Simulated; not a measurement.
```yaml
crystal:
  periodic: [false, false, false]
  atoms:
    - {symbol: C, position_ang: [-1.863839, -2.982492, 0.132830]}
    - {symbol: C, position_ang: [-0.515830, -2.801294, 0.302238]}
    - {symbol: C, position_ang: [-0.133574, -1.425302, 0.172120]}
    - {symbol: C, position_ang: [-1.281925, -0.571177, -0.107421]}
    - {symbol: S, position_ang: [-2.741306, -1.491532, -0.193200]}
    - {symbol: C, position_ang: [-1.153011, 0.829809, -0.277068]}
    - {symbol: C, position_ang: [-2.159179, 1.823627, -0.555324]}
    - {symbol: C, position_ang: [-1.628279, 3.088942, -0.647891]}
    - {symbol: S, position_ang: [0.092925, 3.107398, -0.404683]}
    - {symbol: C, position_ang: [0.144241, 1.397054, -0.166936]}
    - {symbol: C, position_ang: [1.306153, 0.601065, 0.106885]}
    - {symbol: C, position_ang: [2.664427, 0.975769, 0.251799]}
    - {symbol: C, position_ang: [3.490568, -0.118301, 0.516056]}
    - {symbol: S, position_ang: [2.653526, -1.616640, 0.599357]}
    - {symbol: C, position_ang: [1.125066, -0.811446, 0.270438]}
    - {symbol: H, position_ang: [-2.426072, -3.925155, 0.178872]}
    - {symbol: H, position_ang: [0.182307, -3.622277, 0.512944]}
    - {symbol: H, position_ang: [-3.229010, 1.607231, -0.679911]}
    - {symbol: H, position_ang: [-2.150869, 4.032871, -0.849230]}
    - {symbol: H, position_ang: [3.045200, 2.002941, 0.168417]}
    - {symbol: H, position_ang: [4.578494, -0.101112, 0.669708]}
basis:
  gaussian: {orbitals: def2-TZVP, initial_orbitals: start.molden}
total_charge: 1
magnetization: {spin_polarized: true, initial_magnetization: 1}
hamiltonian: {xc: pbe0, dispersion: d4}
scf: {omitted_lower_state_checks: [starts]}
output: {orbitals: {seedname: orbitals}}
```

The file start.molden holds the orbitals of an earlier run on this structure, at another level or in another basis.

```sh
$ dft run in.yaml --threads 4 --pin off --events-out ev --progress --plain --max-ram 6963MiB
```

(1) Does this run fit into the memory that it is given?

## Answers

(1) No. It has 519 basis functions, and the program plans for 9 GiB where 7 GiB are given.

Time and hardware: the PBE0-D4/def2-TZVP single point behind this (21 atoms in its input) lasted 17 s of wall time on 4 threads of Arm Neoverse V1. The host was shared, and the program was a development build.
